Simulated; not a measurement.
The numbers below are computed, except where a source is named.
The iron ion Fe4+, configuration [Ne] 3s2 3p5 3d4 4p1 (not the ground configuration).

Level of theory: scalar-relativistic Kohn-Sham, r2SCAN, spin-polarised, spherical densities, finite nucleus; open shells are filled with parallel spins first; meta-GGA in the generalised Kohn-Sham scheme; Fermi nuclear charge, rms radius 3.7377 fm (a radial shooting solver on a logarithmic mesh with Libxc functionals).

Energy parts (Ry):
| part | energy |
|---|---|
| total | -2531.47442 |
| kinetic | 2562.27331 |
| electron-nucleus | -5940.04856 |
| Hartree | 953.81347 |
| exchange-correlation | -107.51264 |

Orbitals (lengths in bohr, moments of r in powers of bohr; r(90%) holds 90 % of the orbital's charge):
| orbital | occ. | eigenvalue (Ry) | <r> | r(90%) |
|---|---|---|---|---|
| 1s up | 1 | -521.8531 | 0.05847 | 0.104 |
| 1s down | 1 | -521.7898 | 0.05846 | 0.104 |
| 2s up | 1 | -66.59118 | 0.2666 | 0.413 |
| 2s down | 1 | -66.31715 | 0.2658 | 0.412 |
| 2p up | 3 | -57.46710 | 0.2355 | 0.386 |
| 2p down | 3 | -57.21626 | 0.2348 | 0.384 |
| 3s up | 1 | -12.51978 | 0.7815 | 1.16 |
| 3s down | 1 | -11.78613 | 0.7907 | 1.17 |
| 3p up | 3 | -9.85602 | 0.8098 | 1.23 |
| 3p down | 2 | -9.12734 | 0.8213 | 1.25 |
| 3d up | 4 | -5.64718 | 0.8665 | 1.40 |
| 3d down | 0 | -4.92079 | 0.8872 | 1.45 |
| 4s up | 0 | -3.57613 | 2.013 | 2.89 |
| 4p up | 1 | -2.91564 | 2.218 | 3.20 |
| 4d up | 0 | -1.95120 | 2.697 | 3.95 |
| 4f up | 0 | -1.23052 | 3.409 | 5.09 |

The highest occupied level is 4p up at -39.669 eV. The configuration is held as typed, so some empty levels lie below it. The electron density at the nucleus is 1.52e+04 e/bohr^3 (large components only). The density falls to 0.001 e/bohr^3 at r = 3.38 bohr. Spin moment in Bohr magnetons: 6. The spin density at the nucleus is -0.356 e/bohr^3 (1s -1.079, 2s -2.918, 3s 3.641). Summed over all electrons, <r^2> = 15.06 bohr^2, which gives a Langevin (diamagnetic) susceptibility term of -11.9 x 10^-6 cm^3/mol.

Run time: the calculation behind this took 0.19 s of wall time on one thread (processor not recorded).
